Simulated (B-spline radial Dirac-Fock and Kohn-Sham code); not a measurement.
Levels of muonic ²⁹⁴Ts

Nucleus: ²⁹⁴Ts, Fermi distribution (skin thickness 2.3 fm), rms radius 6.1289 fm (empirical formula).

These are calculated numbers from a radial atomic solver; the model is the Dirac equation of a negative muon with reduced mass in the field of a spherical finite nucleus, with the Uehling potential to all orders; nuclear polarisation, deformation, hyperfine structure, self-energy, higher-order vacuum polarisation, relativistic recoil and electron screening are left out. For strongly deformed nuclei the low levels mix with nuclear rotations, which this model lacks.

```tsv
level	binding (keV)	point nucleus, no QED (keV)	vacuum polarisation (keV)	⟨r⟩ (fm)
1s1/2	16600	50630	98.172	7.3
2s1/2	6437	13520	35.854	19.1
2p1/2	9139	13520	61.618	11.8
2p3/2	8777	10110	57.623	12.4
3s1/2	3309	5583	15.495	37.6
3p1/2	4171	5583	22.436	28.0
3p3/2	4081	4566	21.606	28.7
3d3/2	4520	4566	27.056	21.3
3d5/2	4363	4368	24.581	22.4
4d3/2	2527	2558	11.962	43.2
4d5/2	2466	2473	11.128	44.5
4f5/2	2483	2473	10.365	37.5
4f7/2	2444	2434	9.811	38.5
```

Question: By how much does the finite nuclear size lower the 1s binding energy?

Answer: By 34130 keV, 67.40 % of the point-nucleus value (point value plus vacuum polarisation less the binding energy). The 1s orbit has ⟨r⟩ = 7.3 fm.
